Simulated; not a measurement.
Fractional charge and spin in the 6d shell of roentgenium: the spin-up occupation runs from 4 to 5 and the spin-down occupation from 4 to 5; the fullest corner is Rg, [Rn] 5f14 7s(up 0.5, down 0.5) 6d(up 5, down 5). Method: scalar-relativistic Kohn-Sham, LDA (Slater exchange, Perdew-Wang correlation), spin-polarised, spherical densities, point nucleus; computed with a radial shooting solver on a logarithmic mesh with Libxc functionals. Energy (eV) minus the two flat planes that join the four corners (they meet along the diagonal where the two added fractions sum to one electron); zero is where a piecewise linear energy would lie.

down \ up,4,4.5,5
4,0.000,-1.349,0.000
4.5,-1.349,0.122,-1.196
5,0.000,-1.196,0.000

Corners above the fullest one (they belong to Rg+ and the next ion): (up 5, down 4) 11.254 eV, (up 4, down 5) 11.254 eV, (up 4, down 4) 33.198 eV. With half an added electron in each spin the energy lies 0.122 eV from the planes, and with half an added electron in spin up alone -1.349 eV. The planes are only a guide here: the flat-plane condition holds for ground states with one frontier orbital, while this shell is degenerate and averaged over m.

Cost: 6 timed runs behind this took 0.8 to 0.87 s of wall time each (median 0.83 s), on one thread (processor not recorded).
